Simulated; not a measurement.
All-electron atom: Sn in [Kr] 4d10 5s1.5 5p2 4f0.5 (fractional occupations, a model configuration). Method: Dirac Kohn-Sham, PBE, spin-unpolarised, spherical densities, point nucleus; open shells fill j = l - 1/2 first; computed with a radial shooting solver on a logarithmic mesh with Libxc functionals.

Normalised radial functions P(r) = r R(r) (large component), r in bohr:

```
   r/bohr * 5p1/2 (the largest magnitude, 0.636, reaches the edge; | marks zero)
 0.002932                             *
 0.003496                             *
 0.004202                             *
 0.005011                             *
 0.005975                             *
 0.007182                             *
 0.008564                             |*
  0.01029                             |*
  0.01227                             |*
  0.01464                             |*
  0.01759                             | *
  0.02098                             | *
  0.02502                             |  *
  0.03007                             |  *
  0.03586                             |   *
  0.04276                             |   *
  0.05139                             |    *
  0.06129                             |    *
  0.07308                             |    *
  0.08784                             |   *
   0.1047                             | *
   0.1249                             *
   0.1501                          *  |
    0.179                        *    |
   0.2135                      *      |
   0.2566                      *      |
    0.306                        *    |
   0.3678                            *|
   0.4386                             |   *
    0.523                             |        *
   0.6286                             |           *
   0.7496                             |          *
   0.8939                             |      *
    1.074                            *|
    1.281                    *        |
    1.528            *                |
    1.836     *                       |
     2.19  *                          |
    2.611  *                          |
    3.139     *                       |
    3.743          *                  |
    4.463               *             |
    5.364                    *        |
    6.397                        *    |
    7.628                           * |
    9.169                            *|
    10.93                             *
    13.14                             *
    15.67                             *
    18.69                             *
    22.46                             *
    26.78                             *
    31.94                             *
    38.39                             *
    45.78                             *
    54.59                             *
    65.61                             *
    78.24                             *
```

5p1/2: eigenvalue -6.822 eV, 3 radial nodes at r = 0.125, 0.386, 1.06 bohr, <r> = 2.95 bohr, 90 % of the charge inside 4.46 bohr.

Time and hardware: the run behind this needed 0.79 s of wall time on one thread (processor not recorded).
